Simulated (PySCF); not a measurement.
Screening by computed properties: pick the candidate that meets the target.

Each SMILES stands for a single optimised conformer of the isolated species, non-relativistic unless stated; the electronic structure was computed with PySCF and density fitting.

Dipoles, sizes and rotational constants follow the conformer. The torsions of the flexible species, by atom-mapped SMILES:
- `[CH3:1][CH2:2][O:3][C:4](=[O:5])[O:6][CH3:7]`: C1–C2–O3–C4 -81°, C2–O3–C4–O5 -3°, O3–C4–O6–C7 180°
- `[O:1]=[CH:2][C@@:3]12[CH2:4][CH2:5][C@@H:6]1[CH2:7][C@@H:8]2[F:9]`: O1–C2–C3–C4 158°
- `[CH2:1]=[C:2]1[C:3](=[CH2:4])[C@@H:5]([O:6][CH3:7])[C@@H:8]1[F:9]`: C3–C5–O6–C7 -178°
- `[BH2:1][PH:2][BH:3][O:4][CH3:5]`: B1–P2–B3–O4 -152°, P2–B3–O4–C5 -178°

The conformers of `O=C1C[C@@H]2C[C@H](F)[C@H]1C2` and `C=C[C@H]1CCC(F)=CO1` aren't listed.

(1) Wanted: electronic spatial extent ⟨r²⟩ about the centre of nuclear charge above 1200 bohr² (CAM-B3LYP/def2-SVPD) and static isotropic polarisability above 70 au (CAM-B3LYP/def2-SVPD), at PBE0-D3(BJ)/def2-SVP geometries. Which candidate meets both?
A. `O=C[C@@]12CC[C@@H]1C[C@@H]2F`
B. `[O]=[V]([Cl])([Cl])[Cl]`
C. `CCOC(=O)OC`
D. `C=C1C(=C)[C@@H](OC)[C@@H]1F`

(2) Wanted: smallest rotational constant below 1.44 GHz (PBE0-D3(BJ)/def2-SVP) and lowest singlet excitation below 5.1 eV (TDDFT CAM-B3LYP/def2-SVPD), at PBE0-D3(BJ)/def2-SVP geometries. Which candidate meets both?
A. `BPBOC`
B. `O=C[C@@]12CC[C@@H]1C[C@@H]2F`
C. `S=C=NB`
D. `C=C1C(=C)[C@@H](OC)[C@@H]1F`
E. `CCOC(=O)OC`

(3) Wanted: HOMO–LUMO gap below 7.6 eV (CAM-B3LYP/def2-SVPD) and lowest triplet excitation (Tamm–Dancoff) below 4 eV (TDA CAM-B3LYP/def2-SVPD), at PBE0-D3(BJ)/def2-SVP geometries. Which candidate meets both?
A. `O=C[C@@]12CC[C@@H]1C[C@@H]2F`
B. `CCOC(=O)OC`
C. `C=C[C@H]1CCC(F)=CO1`
D. `C=C1C(=C)[C@@H](OC)[C@@H]1F`
E. `O=C1C[C@@H]2C[C@H](F)[C@H]1C2`
F. `C(=S)=NB`

Answers

(1) D. Computed values:
```
                     species  electronic spatial extent ⟨r²⟩ about the centre of nuclear charge  static isotropic polarisability
                  CCOC(=O)OC                                                          902 bohr²                          61.1 au
     [O]=[V]([Cl])([Cl])[Cl]                                                         1004 bohr²                          80.9 au
O=C[C@@]12CC[C@@H]1C[C@@H]2F                                                         1057 bohr²                          79.1 au
 C=C1C(=C)[C@@H](OC)[C@@H]1F                                                         1269 bohr²                          91.4 au
```

(2) B. Computed values:
```
                     species  smallest rotational constant  lowest singlet excitation
 C=C1C(=C)[C@@H](OC)[C@@H]1F                     0.910 GHz                    5.29 eV
O=C[C@@]12CC[C@@H]1C[C@@H]2F                     1.295 GHz                    4.18 eV
                  CCOC(=O)OC                     1.403 GHz                    7.14 eV
                       BPBOC                     1.472 GHz                    4.98 eV
                      S=C=NB                     2.580 GHz                    3.49 eV
```

(3) F. Computed values:
```
                      species  HOMO–LUMO gap  lowest triplet excitation (Tamm–Dancoff)
                     C(=S)=NB        7.27 eV                                   3.28 eV
  C=C1C(=C)[C@@H](OC)[C@@H]1F        7.83 eV                                   3.00 eV
          C=C[C@H]1CCC(F)=CO1        8.59 eV                                   4.08 eV
 O=C[C@@]12CC[C@@H]1C[C@@H]2F        8.96 eV                                   3.60 eV
O=C1C[C@@H]2C[C@H](F)[C@H]1C2        9.12 eV                                   3.79 eV
                   CCOC(=O)OC       11.20 eV                                   6.70 eV
```

Wall time of the runs: PBE0-D3(BJ)/def2-SVP geometry optimisation (5 runs, 6 to 18 atoms), 6.1 s to 2.8 min each; TDDFT CAM-B3LYP/def2-SVPD (8 runs, 5 to 18 atoms), 4.5 s to 8 min each. They ran on one thread (processor not recorded). The times give a sense of scale, and aren't a controlled comparison.
